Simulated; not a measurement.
Program: an electronic-structure code.

Input file:

```yaml
crystal:
  periodic: [false, false, false]
  atoms:
    - { symbol: Si, position_ang: [-1.149561, -0.822537, 0.835227] }
    - { symbol: F, position_ang: [-0.745386, -1.850042, -0.367376] }
    - { symbol: H, position_ang: [-2.164538, -1.425463, 1.652201] }
    - { symbol: H, position_ang: [-1.674072, 0.383653, 0.260028] }
    - { symbol: C, position_ang: [0.352848, -0.429623, 1.859667] }
    - { symbol: H, position_ang: [0.641, -0.33731, -1.682924] }
    - { symbol: Si, position_ang: [0.675524, 1.032871, -2.096144] }
    - { symbol: H, position_ang: [0.095094, 0.225527, 2.689095] }
    - { symbol: H, position_ang: [0.803183, -1.327581, 2.276795] }
    - { symbol: H, position_ang: [1.109453, 0.075014, 1.263676] }
    - { symbol: H, position_ang: [1.742801, 1.234279, -3.026402] }
    - { symbol: H, position_ang: [-0.568233, 1.376401, -2.71323] }
    - { symbol: H, position_ang: [0.881889, 1.864811, -0.950714] }
basis:
  gaussian: { orbitals: STO-3G }
hamiltonian:
  xc: { name: BHLYP }
  dispersion: d4
neb:
  order_check: false
  images: 8
  f_tol: 0.05
  max_iterations: 8
  climbing: false
  final_atoms:
    - { symbol: Si, position_ang: [-1.0484439, 0.43545523, 0.4766446] }
    - { symbol: F, position_ang: [1.46608007, -2.30433918, -0.26601758] }
    - { symbol: H, position_ang: [-2.13506843, -0.46257076, 0.21668024] }
    - { symbol: H, position_ang: [-1.58558936, 1.5566426, 1.19024094] }
    - { symbol: C, position_ang: [0.23155366, -0.43509678, 1.51690567] }
    - { symbol: H, position_ang: [1.5061263, -1.78876638, -1.09184534] }
    - { symbol: Si, position_ang: [-0.14901059, 1.10550201, -1.46803524] }
    - { symbol: H, position_ang: [-0.21917445, -0.8921926, 2.39467882] }
    - { symbol: H, position_ang: [0.72889496, -1.21967019, 0.9362021] }
    - { symbol: H, position_ang: [0.99309549, 0.25995809, 1.863633] }
    - { symbol: H, position_ang: [0.60930318, 0.04007397, -2.05754586] }
    - { symbol: H, position_ang: [-1.14443863, 1.4962731, -2.42041369] }
    - { symbol: H, position_ang: [0.74667368, 2.20873091, -1.29122868] }
  initial_path:
    images:
      - { positions_ang: [[-1.149561, -0.822537, 0.835227], [-0.745386, -1.850042, -0.367376], [-2.164538, -1.425463, 1.652201], [-1.674072, 0.383653, 0.260028], [0.352848, -0.429623, 1.859667], [0.641, -0.33731, -1.682924], [0.675524, 1.032871, -2.096144], [0.095094, 0.225527, 2.689095], [0.803183, -1.327581, 2.276795], [1.109453, 0.075014, 1.263676], [1.742801, 1.234279, -3.026402], [-0.568233, 1.376401, -2.71323], [0.881889, 1.864811, -0.950714]] }
      - { positions_ang: [[-1.06922248, -0.68521321, 0.74232886], [-0.59551268, -1.85305672, -0.38618796], [-2.12833312, -1.33383514, 1.37570345], [-1.60133851, 0.55106041, 0.37272732], [0.38834628, -0.43881519, 1.83959561], [0.52300766, -0.45205164, -1.55081453], [0.57231953, 1.00536139, -2.00975305], [0.11259721, 0.16647081, 2.69249414], [0.78015826, -1.37178929, 2.20101386], [1.18757936, 0.05767616, 1.32033898], [1.71140637, 1.1420436, -2.83663094], [-0.58450035, 1.25656968, -2.75438622], [0.70349447, 1.95557914, -1.00653053]] }
      - { positions_ang: [[-0.98888396, -0.54788941, 0.64943072], [-0.44563937, -1.85607144, -0.40499992], [-2.09212824, -1.24220729, 1.09920591], [-1.52860502, 0.71846782, 0.48542664], [0.42384455, -0.44800738, 1.81952422], [0.40501532, -0.56679329, -1.41870505], [0.46911507, 0.97785179, -1.92336211], [0.13010042, 0.10741461, 2.69589328], [0.75713352, -1.41599759, 2.12523273], [1.26570573, 0.04033833, 1.37700197], [1.68001174, 1.04980819, -2.64685988], [-0.60076771, 1.13673837, -2.79554245], [0.52509995, 2.04634728, -1.06234705]] }
      - { positions_ang: [[-0.90854544, -0.41056562, 0.55653257], [-0.29576605, -1.85908615, -0.42381189], [-2.05592335, -1.15057943, 0.82270836], [-1.45587153, 0.88587523, 0.59812597], [0.45934283, -0.45719956, 1.79945283], [0.28702298, -0.68153493, -1.28659558], [0.3659106, 0.95034218, -1.83697116], [0.14760363, 0.04835842, 2.69929242], [0.73410878, -1.46020588, 2.04945159], [1.34383209, 0.02300049, 1.43366495], [1.64861711, 0.95757279, -2.45708883], [-0.61703506, 1.01690705, -2.83669867], [0.34670542, 2.13711542, -1.11816358]] }
      - { positions_ang: [[-0.82820692, -0.27324182, 0.46363443], [-0.14589274, -1.86210087, -0.44262385], [-2.01971847, -1.05895158, 0.54621081], [-1.38313804, 1.05328264, 0.71082529], [0.4948411, -0.46639175, 1.77938144], [0.16903064, -0.79627658, -1.1544861], [0.26270614, 0.92283258, -1.75058021], [0.16510683, -0.01069777, 2.70269156], [0.71108404, -1.50441417, 1.97367045], [1.42195845, 0.00566266, 1.49032793], [1.61722248, 0.86533738, -2.26731777], [-0.63330241, 0.89707573, -2.87785489], [0.1683109, 2.22788356, -1.1739801]] }
      - { positions_ang: [[-0.81697168, -0.13346491, 0.42379194], [0.09982571, -1.91257834, -0.4313618], [-2.01644408, -0.95196355, 0.38670851], [-1.37330664, 1.18361482, 0.81418228], [0.48136395, -0.46699995, 1.74129685], [0.26515578, -0.95754951, -1.08881069], [0.17109118, 0.93090269, -1.68079035], [0.13018812, -0.13488884, 2.66997865], [0.70282982, -1.49242408, 1.82471568], [1.40902984, 0.026212, 1.55698982], [1.49127827, 0.73264794, -2.15966709], [-0.69732526, 0.91039486, -2.84531975], [0.15328697, 2.26609688, -1.21181507]] }
      - { positions_ang: [[-0.87483974, 0.00876513, 0.43700511], [0.4413893, -2.01051855, -0.39002575], [-2.04610016, -0.82961536, 0.34420144], [-1.42637732, 1.27687176, 0.90819695], [0.41891138, -0.45902416, 1.68519906], [0.57539841, -1.16535373, -1.08956935], [0.09106574, 0.97455252, -1.62760157], [0.04284748, -0.32421478, 2.6011537], [0.7093461, -1.42423561, 1.60258729], [1.30504626, 0.08464852, 1.63365062], [1.2707845, 0.55950444, -2.13413678], [-0.8091036, 1.05686442, -2.73909323], [0.30163365, 2.25175539, -1.23166847]] }
      - { positions_ang: [[-0.93270779, 0.15099516, 0.45021827], [0.78295289, -2.10845876, -0.34868969], [-2.07575625, -0.70726716, 0.30169437], [-1.479448, 1.37012871, 1.00221161], [0.35645881, -0.45104837, 1.62910126], [0.88564104, -1.37315794, -1.09032801], [0.0110403, 1.01820235, -1.57441279], [-0.04449316, -0.51354072, 2.53232874], [0.71586239, -1.35604714, 1.38045889], [1.20106267, 0.14308504, 1.71031141], [1.05029073, 0.38636095, -2.10860647], [-0.92088195, 1.20333398, -2.63286672], [0.44998033, 2.23741389, -1.25152187]] }
      - { positions_ang: [[-0.99057585, 0.29322519, 0.46343144], [1.12451648, -2.20639897, -0.30735363], [-2.10541234, -0.58491896, 0.25918731], [-1.53251868, 1.46338565, 1.09622628], [0.29400623, -0.44307258, 1.57300347], [1.19588367, -1.58096216, -1.09108667], [-0.06898514, 1.06185218, -1.52122402], [-0.1318338, -0.70286666, 2.46350378], [0.72237868, -1.28785867, 1.15833049], [1.09707908, 0.20152157, 1.78697221], [0.82979696, 0.21321746, -2.08307617], [-1.03266029, 1.34980354, -2.52664021], [0.598327, 2.2230724, -1.27137527]] }
      - { positions_ang: [[-1.0484439, 0.43545523, 0.4766446], [1.46608007, -2.30433918, -0.26601758], [-2.13506843, -0.46257076, 0.21668024], [-1.58558936, 1.5566426, 1.19024094], [0.23155366, -0.43509678, 1.51690567], [1.5061263, -1.78876638, -1.09184534], [-0.14901059, 1.10550201, -1.46803524], [-0.21917445, -0.8921926, 2.39467882], [0.72889496, -1.21967019, 0.9362021], [0.99309549, 0.25995809, 1.863633], [0.60930318, 0.04007397, -2.05754586], [-1.14443863, 1.4962731, -2.42041369], [0.74667368, 2.20873091, -1.29122868]] }
  spring: -5.0
```

Launched with:

```bash
$ dft run input.yaml --threads 1 --pin off --max-ram 2048MiB --backend cpu --events-out ev --progress --plain --runs-dir out
```

Q: What happens when this is run?

A: The program refused the input.

```
Error: invalid value for `neb.spring`: must be finite and > 0; got -5 eV/Å²
```

The BHLYP-D4/STO-3G path search behind this (13 atoms in its input) lasted 0.04 s of wall time on one thread of Arm Neoverse N1. The host was shared, so the time is rough. The program was a development build.
